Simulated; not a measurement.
Question: Mt I, 109 electrons, occupied as [Rn] 5f14 6d6 7s2 7p1 (a chosen configuration; the ground configuration is not known). All-electron calculation, scalar-relativistic Kohn-Sham, r2SCAN, spin-polarised, spherical densities, finite nucleus; open shells are filled with parallel spins first (spin-orbit coupling, left out, can overturn this in heavy ions); meta-GGA in the generalised Kohn-Sham scheme; Fermi nuclear charge, rms radius 6.02 fm (estimated from 0.836 A^(1/3) + 0.57 fm). Program: a radial shooting solver on a logarithmic mesh with Libxc functionals. Some entries of the table are withheld. Estimate them.

orbital,occ.,eigenvalue (hartree),<r^2> (bohr^2)
1s down,1,-6565.408,0.0001548
1s up,1,-6565.408,0.0001548
2s up,1,-1320.306,0.002258
2s down,1,-1320.300,0.002258
2p up,3,-1011.129,0.002286
2p down,3,-1011.123,0.002286
3s up,1,-351.7663,0.01463
3s down,1,-351.7653,0.01463
3p up,3,-268.7372,0.01720
3p down,3,-268.7360,0.01720
3d up,5,-215.1761,0.01465
3d down,5,-215.1722,0.01465
4s up,1,-99.16437,0.06549
4s down,1,-99.15998,0.06549
4p up,3,-72.21257,0.08152
4p down,3,-72.20965,0.08152
4d up,5,-51.72327,0.08803
4d down,5,-51.71906,0.08802
4f up,7,-32.28996,0.08043
4f down,7,-32.28542,0.08043
5s up,1,-24.97906,0.2577
5s down,1,-24.96493,0.2578
5p up,3,-16.15872,0.3412
5p down,3,-16.14749,0.3414
5d up,5,-8.79476,0.4430
5d down,5,-8.78553,0.4428
6s up,1,-4.34019,1.128
6s down,1,-4.29835,1.110
6p up,3,-2.08148,(1)
5f up,7,(2),0.7074
5f down,7,(3),0.6971
6p down,3,-1.98958,(4)
7s up,1,(5),7.383
6d up,5,-0.37956,4.121
7s down,1,(6),8.051
6d down,1,-0.26034,4.369
7p up,1,-0.09271,19.46

Answer: 
(1) 6p up <r^2> (bohr^2): 1.791
(2) 5f up eigenvalue (hartree): -2.01821
(3) 5f down eigenvalue (hartree): -1.99901
(4) 6p down <r^2> (bohr^2): 1.749
(5) 7s up eigenvalue (hartree): -0.42562
(6) 7s down eigenvalue (hartree): -0.33083

Time and hardware: the run behind this took 0.47 s (wall time) on one thread (processor not recorded).
